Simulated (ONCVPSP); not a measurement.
## Building the ONCV potential for Pa (Z = 91) (PBE, scalar-relativistic).

* Element: protactinium
* Generator: ONCVPSP 4.0.1
* Type: optimised norm-conserving Vanderbilt (ONCV)
* Functional: PBE
* Relativity: scalar-relativistic
* Frozen core: [Xe] 4f14 5d10
* Valence charge: 13
* Reference configuration: 5f2 6s2 6p6 6d1 7s1.75 (charge +0.25)
* Partial waves: 6s+7s: rc 1.95 bohr, ncon 4, nbas 7, qcut 5.3 1/bohr, 2 projectors; 6p: rc 2.05 bohr, ncon 3, nbas 7, qcut 3.5 1/bohr, 2 projectors, debl 3.8 Ha; 6d: rc 3.15 bohr, ncon 3, nbas 6, qcut 3.5 1/bohr, 1 projector; 5f: rc 1.20 bohr, ncon 4, nbas 8, qcut 8.4 1/bohr, 1 projector
* Local potential: polynomial inside 1.20 bohr (lpopt 5, dvloc0 3 Ha)
* Core correction: none

All-electron outer shells of the reference configuration (PBE, scalar-relativistic, ld1.x):

```csv
shell,level (eV),outermost node (bohr),outermost maximum (bohr)
5d,-94.49,0.43,0.82
6s,-47.06,0.80,1.39
6p,-23.79,0.91,1.65
7s,-5.34,1.79,3.54
5f,-3.73,0.45,1.11
6d,-3.65,1.10,2.46
```

Problem. Does this generation succeed?

Solution. No. ONCVPSP 4.0.1 stopped with "ERROR pspot: first pseudo wave function has node, program will stop": the optimised pseudo-wave of the first projector has a node, so the radial equation cannot be inverted for a potential. It happened in the s channel.

The ONCVPSP run behind this lasted 0.18 s of wall time on one thread (processor not recorded).
